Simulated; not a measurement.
C$_{2}$H$_{2}$, charge +1, doublet, at a GFN2-xTB geometry (a state made from the parent by changing its charge; the spin is typed, not shown lowest).

The input:
Input:
```yaml
crystal:
  periodic: [false, false, false]
  atoms:
    - {symbol: C, position_ang: [-0.00551819, 0.03208200, 0.61232370]}
    - {symbol: C, position_ang: [-0.01710497, 0.04493818, -0.61130026]}
    - {symbol: H, position_ang: [0.05212052, -0.21358621, -1.66624117]}
    - {symbol: H, position_ang: [0.08361842, -0.24853489, 1.66010049]}
basis:
  gaussian:
    orbitals: STO-3G
total_charge: 1
magnetization: {spin_polarized: true, initial_magnetization: 1}
correlation: {method: mp2}
```

Problem. Give the number of basis functions at the level MP2/STO-3G.

Solution. 12

Problem. What is the computed SCF-reference <S^2> (MP2/STO-3G)?

Solution. 0.755

Problem. Estimate the MP2 correlation energy that MP2/STO-3G returns for this input.

Solution. -0.1072 Eh

Problem. What total energy does MP2/STO-3G give?

Solution. -75.634825 Ha
